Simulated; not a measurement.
Polarisabilities and homonuclear dispersion coefficients (atomic units). Calculated with a radial shooting solver on a logarithmic mesh with Libxc functionals: scalar-relativistic Kohn-Sham, LB94 model potential, spin-polarised, spherical densities, finite nucleus; open shells are filled with parallel spins first (spin-orbit coupling, left out, can overturn this in heavy ions); Fermi nuclear charge, rms radius of each element as measured or else 0.836 A^(1/3) + 0.57 fm. Response by self-consistent Sternheimer equations with the Hartree and adiabatic LDA kernel, the relativistic mass of each level held fixed and spin-orbit coupling left out. For heavy and open-shell atoms this level of theory can miss by tens of per cent. "Uncoupled" leaves out the induced potential. Quadrupole and octupole values are given only where no p, d or f shell is open.

species,configuration,alpha1 (bohr^3),"alpha1, uncoupled",alpha2 (bohr^5),alpha3 (bohr^7),C6,C8,recommended alpha1
Pt+,[Xe] 4f14 5d9,14.05,24.24,-,-,104.2,-,-
Sc,[Ar] 3d1 4s2,96.58,177.1,-,-,1075,-,97 +/- 10
Sm3+,[Xe] 4f5,6.218,11.33,-,-,36.09,-,-
Sn+,[Kr] 4d10 5s2 5p1,22.61,38.12,-,-,165.1,-,-
No,[Rn] 5f14 7s2,72.83,125.0,1213,19240,859.6,65850,110 +/- 6
Fe2+,[Ar] 3d6,3.459,4.317,-,-,10.08,-,-
Zn+,[Ar] 3d10 4s1,13.55,19.12,50.30,397.0,52.27,1156,-

Recommended values: Schwerdtfeger and Nagle, table of static dipole polarisabilities (2023 update), measured or computed.

Run times: 7 timed runs behind this took 0.76 to 5.4 s of wall time each (median 1.5 s), on one thread (processor not recorded).
